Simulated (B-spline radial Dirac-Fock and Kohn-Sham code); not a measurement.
## EELS cross sections of the At N1 edge

System: the free astatine atom, [Xe] 4f14 5d10 6s2 6p5. These are calculated numbers from a B-spline atomic structure program; the model is the first Born approximation with generalised oscillator strengths from a Dirac-Hartree-Slater potential (longitudinal and transverse terms; continuum final states only, so no white lines or fine structure). The edge is taken at 1042.0 eV (tabulated value).

Partial cross sections σ(β, Δ) in barn, integrated over a window Δ above the edge and up to the collection semi-angle β, for parallel illumination:

```tsv
E₀ (kV)	β (mrad)	Δ = 25 eV	Δ = 50 eV	Δ = 100 eV	Δ = 200 eV	Δ = 300 eV
60	10	8.06	15.9	29.7	52.1	69.1
60	20	18.2	36.1	68.3	122	164
60	50	36.2	71.8	138	253	348
80	20	18.4	36.5	69.3	125	169
100	5	3.97	7.81	14.6	25.4	33.5
100	10	?	?	?	?	?
100	50	30.9	61.4	118	219	305
100	100	42.5	84.3	163	309	443
120	100	39.6	78.6	152	289	414
200	10	11.2	22.3	42.4	76.5	104
200	100	32.2	64.1	124	236	339
300	5	7.29	14.5	27.4	49.0	66.2
300	20	16.7	33.2	63.7	117	162
300	50	24.0	47.6	91.8	174	248
```

Problem. Give the row for 100 kV and 10 mrad.

Solution. 9.86 b for 25 eV, 19.5 b for 50 eV, 36.8 b for 100 eV, 65.3 b for 200 eV, 87.5 b for 300 eV.
